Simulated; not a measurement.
Question: Name a neutral molecule of B, C, O and H with HOMO energy (PBE0/def2-TZVPP) between -7.90 and -7.60 eV and LUMO energy (B3LYP/def2-TZVPP) between -1.75 and -1.45 eV (PBE0-D4/def2-TZVP geometry).

Answer: `CCBC(=O)O` (-7.88 eV, -1.61 eV); `BCCO` (-7.83 eV, -1.69 eV); `BCC1CO1` (-7.81 eV, -1.64 eV); `BC1BOCO1` (-7.73 eV, -1.71 eV). Other molecules can fit too; these were computed, each in one conformer that needn't be the lowest.

B3LYP here is the variant with VWN-RPA as its local correlation; programs differ in this.

Wall-clock time of a run on species here: PBE0-D4/def2-TZVP vibrational analysis, 74 s. It ran on 2 threads of Intel Xeon 6975P-C. Shared host; development build.
